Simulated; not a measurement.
Sc III, configuration [Ne] 3s2 3p5.75 3d1 4p0.25 (fractional occupations, a model configuration). Calculated with a radial shooting solver on a logarithmic mesh with Libxc functionals: non-relativistic Kohn-Sham, PBEsol, spin-polarised, spherical densities, point nucleus; open shells are filled with parallel spins first.

Radial electron density D(r) = 4 pi r^2 rho(r):

```
   r/bohr * D(r) (the largest magnitude, 25.7, reaches the edge; | marks zero)
 0.004669 |  *
 0.006129 |    *
 0.008045 |       *
  0.01048 |           *
  0.01375 |                 *
  0.01805 |                        *
   0.0235 |                                 *
  0.03085 |                                           *
  0.04049 |                                                  *
  0.05272 |                                                    *
   0.0692 |                                                *
  0.09083 |                                         *
   0.1183 |                                      *
   0.1552 |                                           *
   0.2038 |                                                    *
   0.2653 |                                                      *
   0.3483 |                                         *
   0.4572 |                      *
   0.5953 |              *
   0.7814 |                *
    1.026 |                 *
    1.346 |           *
    1.753 |    *
    2.301 | *
     3.02 *
    3.933 *
    5.162 *
    6.775 *
    8.822 *
```

D(r) has 3 maxima, at r = 0.0511, 0.241, 0.939 bohr, and minima at 0.116, 0.615 bohr, inside which lie 2.15, 10.40 electrons.

The run behind this took 0.2 s on one thread (processor not recorded).
